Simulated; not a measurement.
Consider the ligand exchange at the Si–O bond: `FC([SiH3])O[SiH3]` + `C#CO` → `C#CO[SiH3]` + `OC(F)[SiH3]`.

Calculated with an electronic-structure code (gas phase, PBE0-D4/def2-TZVP geometries, no zero-point term in ΔE). CCSD(T)/CBS is the MP2 limit (def2-TZVPP, def2-QZVPP) plus CCSD(T) − MP2 in def2-TZVPP, frozen cores. This one scheme is used for every species. DFT in def2-TZVPP. B3LYP here is the variant with VWN-RPA as its local correlation; programs differ in this. Each species was taken in one conformer, which may not be the lowest.

`FC([SiH3])O[SiH3]`:

Cartesian coordinates in Å:
```
F 0.074 1.484 -0.884
C -0.080 0.124 -0.613
Si -1.890 -0.381 -0.976
O 0.204 -0.116 0.715
Si 1.693 0.157 1.402
H 0.648 -0.383 -1.264
H -2.023 -1.840 -0.737
H -2.199 -0.074 -2.395
H -2.781 0.381 -0.069
H 1.876 1.585 1.755
H 1.728 -0.677 2.624
H 2.749 -0.259 0.440
```

`C#CO`:

```xyz
5

C     0.645    0.786   -0.451
C    -0.163   -0.008   -0.064
O    -1.091   -0.841    0.307
H     1.367    1.489   -0.790
H    -0.758   -1.425    0.998
```

`C#CO[SiH3]`:

```xyz
8

C     0.485   -2.129    0.669
C     0.005   -1.031    0.695
O    -0.523    0.147    0.743
Si   -0.262    1.294   -0.459
H     0.906   -3.104    0.655
H    -1.035    2.469   -0.009
H    -0.763    0.766   -1.749
H     1.187    1.587   -0.545
```

`OC(F)[SiH3]`:

Cartesian coordinates in Å:
```
O -1.313 -0.379 0.888
C -0.391 0.495 0.354
F -1.029 1.403 -0.495
Si 0.889 -0.500 -0.662
H -1.873 0.088 1.518
H 0.080 1.115 1.130
H 0.173 -1.298 -1.685
H 1.818 0.462 -1.306
H 1.645 -1.386 0.259
```

```
             level  ΔE (kJ/mol)  difference from CCSD(T)/CBS
            PBE-D4         -7.1                          1.1
           PBE0-D4         -7.2                          1.0
          B3LYP-D4         -7.1                          1.1
           ωB97X-V         -7.0                          1.2
            B2PLYP         -9.5                         -1.3
            r2SCAN         -7.9                          0.3
              PBE0         -8.8                         -0.6
     HF/def2-TZVPP        -10.0                         -1.8
SCS-MP2/def2-TZVPP         -9.4                         -1.2
CCSD(T)/def2-TZVPP         -7.5                          0.7
     HF/def2-QZVPP        -10.2                         -2.0
    MP2/def2-QZVPP         -9.8                         -1.6
SCS-MP2/def2-QZVPP         -9.8                         -1.6
      HF/CBS(def2)        -10.3                         -2.1
     MP2/CBS(def2)        -10.0                         -1.8
    CCSD/CBS(def2)         -8.6                         -0.4
       CCSD(T)/CBS         -8.2                            0
```

Largest T1 diagnostic among the species: 0.013.

CCSD(T)/CBS has its own doubt, a few kJ/mol and more with outer-core shells, so smaller differences from it don't rank the levels.

Wall times of runs on species here (5 to 12 atoms): PBE-D4/def2-TZVPP single point (4 runs), 0.5 to 3 s each on 2 to 4 threads; B3LYP-D4/def2-TZVPP single point (4 runs), 0.65 to 5.5 s each on 2 to 4 threads; wB97X-V/def2-TZVPP single point (4 runs), 1.1 to 9.5 s each on 2 to 4 threads; PBE0-D4/def2-TZVP relaxation (4 runs), 3.5 to 47 s each on 2 to 4 threads; CCSD(T)/def2-QZVPP single point, 33 s on 4 threads; PBE0-D4/def2-TZVP vibrational analysis (3 runs), 10 s to 2.2 min each on 2 to 4 threads. They ran on Arm Neoverse V1 or Arm Neoverse V2. The hosts were shared, and the program was a development build.
